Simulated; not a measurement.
A set of 12 reactions (redistribution), with CCSD(T)/CBS values in kJ/mol:

```csv
reaction,ΔE
`C[Si@@H](O)[Si@H](O)Cl` + `CO[Si](O)(O)O` → `O[SiH](Cl)[Si](O)(O)O` + `CO[SiH](C)O`,-2.6
`P[SiH]1CC1` + `BC[SiH2]CC` → `CC[SiH2]P` + `BC[SiH]1CC1`,3.5
`C[O][GeH2][C]#N` + `B[SiH2]Cl` → `[BH2][GeH2][O]C` + `N#C[SiH2]Cl`,-24.1
`[Cl][SnH2][Si](Cl)(Cl)Cl` + `C=C[SiH2]O` → `O[SiH2][SnH2][Cl]` + `C=C[Si](Cl)(Cl)Cl`,-14.7
`F[BH][SnH2][SiH3]` + `BN=CC` → `C/C=N\[SiH3]` + `[BH2][SnH2][BH]F`,130.2
`FBC[SiH3]` + `B[SiH2][SiH](C)N` → `C[SiH](N)BF` + `B[SiH2]C[SiH3]`,61.8
`C#[C][GeH2][OH]` + `N[SiH2][SiH](F)S` → `C#[C][GeH2][F]` + `N[SiH2][SiH](O)S`,9.3
`[CH3][SnH]([NH2])[Cl]` + `C#[C][GeH2][CH2]Cl` → `C#[C][SnH]([CH3])[Cl]` + `[NH2][GeH2][CH2]Cl`,-6.1
`O[SiH2][O][GeH2][OH]` + `F[SiH2]SS` → `[OH][GeH2][S]S` + `O[SiH2]O[SiH2]F`,-65.5
`[CH3][Al]([CH3])[CH2]F` + `[NH2][Mo]([OH])(=[S])=[S]` → `[CH3][Al]([OH])[CH2]F` + `[CH3][Mo]([NH2])(=[S])=[S]`,-61.8
`[CH3][In]([NH2])[O][SiH3]` + `[SiH3]C(Cl)Cl` → `[CH3][InH][O][SiH3]` + `N[SiH2]C(Cl)Cl`,-38.7
`[Cl][SnH2][Si](Cl)(Cl)Cl` + `C=CN[SiH2]Cl` → `Cl[SiH2]N[Si](Cl)(Cl)Cl` + `C=[CH][SnH2][Cl]`,-81.0
```

Gas-phase electronic energies from the program, PBE0-D4/def2-TZVP geometries. CCSD(T)/CBS adds triple-zeta CCSD(T) − MP2 to the extrapolated MP2 energy (def2 sets, frozen cores). Functionals use def2-TZVPP. def2 core potentials past Kr. For Ge, In, Mo, Sn outer-core shells are correlated without core-valence functions, which leaves a few kJ/mol of doubt a bond. Scalar relativity is left out up to krypton. Each species was taken in one conformer, which may not be the lowest.

Task: Give the mean, mean absolute and largest difference (level minus CCSD(T)/CBS, kJ/mol) for: PBE-D4, r2SCAN-D4, PBE0-D4, ωB97X-V, ωB97M-V, PBE, HF/def2-TZVPP, CCSD(T)/def2-TZVPP, HF/def2-QZVPP, MP2/def2-QZVPP, SCS-MP2/def2-QZVPP, HF/CBS(def2), MP2/CBS(def2), CCSD/CBS(def2). (Estimate.)

Result: the program gave:
```
             level  mean  mean absolute  largest
            PBE-D4   7.5           11.0     35.2
         r2SCAN-D4   3.8            7.5     17.7
           PBE0-D4   4.6            7.8     24.4
           ωB97X-V   1.1            4.0     11.5
           ωB97M-V   0.0            3.4    -11.6
               PBE   8.2           11.1     38.7
     HF/def2-TZVPP  -4.1            8.7    -19.6
CCSD(T)/def2-TZVPP  -0.4            1.6      4.3
     HF/def2-QZVPP  -4.3            9.0    -20.6
    MP2/def2-QZVPP  -0.8            1.1     -5.5
SCS-MP2/def2-QZVPP  -1.5            2.4     -6.8
      HF/CBS(def2)  -4.4            9.0    -20.7
     MP2/CBS(def2)  -0.6            1.1     -3.6
    CCSD/CBS(def2)  -1.1            1.8     -5.0
```

The largest T1 diagnostic in the set is 0.025, for `[NH2][Mo]([OH])(=[S])=[S]` (customary mark 0.02).

CCSD(T)/CBS is a level of theory with its own doubt, and the functionals carry their triple-zeta basis error, so these figures describe this set and don't rank the functionals.

Wall times of runs on species here (6 to 16 atoms): PBE-D4/def2-TZVPP single point (47 runs), 1.4 to 15 s each on 2 to 4 threads, plus one NVIDIA H100 GPU for 6 of the runs; r2SCAN-D4/def2-TZVPP single point (47 runs), 2.2 to 18 s each on 2 to 4 threads, plus one NVIDIA H100 GPU for 6 of the runs; B97M-V/def2-TZVPP single point (30 runs), 2.9 to 19 s each on 2 to 4 threads, plus one NVIDIA H100 GPU for 2 of the runs; MP2/def2-QZVPP single point (46 runs), 3.4 to 49 s each on 2 to 4 threads, plus one NVIDIA H100 GPU for 7 of the runs; CCSD(T)/def2-TZVPP single point (47 runs), 3.2 s to 21 min each on 2 to 4 threads, plus one NVIDIA H100 GPU for 8 of the runs; CCSD(T)/def2-QZVPP single point, 2.9 min on one NVIDIA H100 GPU, with 3 threads. They ran on various AMD EPYC, Arm Neoverse and Intel Xeon processors (where recorded). Some hosts and some GPUs were shared with other jobs. The program was a development build.
